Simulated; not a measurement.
All-electron atom: Ag1.75+ in [Kr] 4d(up 4.75, down 4.5) (fractional occupations, a model configuration).

Calculated with a radial shooting solver on a logarithmic mesh with Libxc functionals: scalar-relativistic Kohn-Sham, SCAN, spin-polarised, spherical densities, finite nucleus; meta-GGA in the generalised Kohn-Sham scheme; Fermi nuclear charge, rms radius 4.5454 fm.

Energy parts (Ry):
total: -10632.38262
kinetic: 11046.05426
electron-nucleus: -25638.03541
Hartree: 4258.59184
exchange-correlation: -298.99331

Orbitals (lengths in bohr, moments of r in powers of bohr; r(90%) holds 90 % of the orbital's charge):
| orbital | occ. | eigenvalue (Ry) | r(90%) |
|---|---|---|---|
| 1s up | 1 | -1866.728 | 0.0558 |
| 1s down | 1 | -1866.728 | 0.0558 |
| 2s up | 1 | -277.1519 | 0.208 |
| 2s down | 1 | -277.1481 | 0.208 |
| 2p up | 3 | -248.4805 | 0.192 |
| 2p down | 3 | -248.4774 | 0.192 |
| 3s up | 1 | -52.39901 | 0.541 |
| 3s down | 1 | -52.39741 | 0.541 |
| 3p up | 3 | -42.89473 | 0.552 |
| 3p down | 3 | -42.89266 | 0.552 |
| 3d up | 5 | -27.97731 | 0.547 |
| 3d down | 5 | -27.97364 | 0.547 |
| 4s up | 1 | -8.58842 | 1.33 |
| 4s down | 1 | -8.57037 | 1.33 |
| 4p up | 3 | -5.82769 | 1.47 |
| 4p down | 3 | -5.80903 | 1.47 |
| 4d up | 4.75 | -1.89087 | 2.09 |
| 4d down | 4.5 | -1.87353 | 2.09 |

The highest occupied level is 4d down at -25.491 eV. The spin density at the nucleus is -0.2198 e/bohr^3 (1s -0.0102, 2s -0.0990, 3s 0.0954, 4s -0.2060).

Timing: the run behind this took 0.4 s of wall time on one thread (processor not recorded).
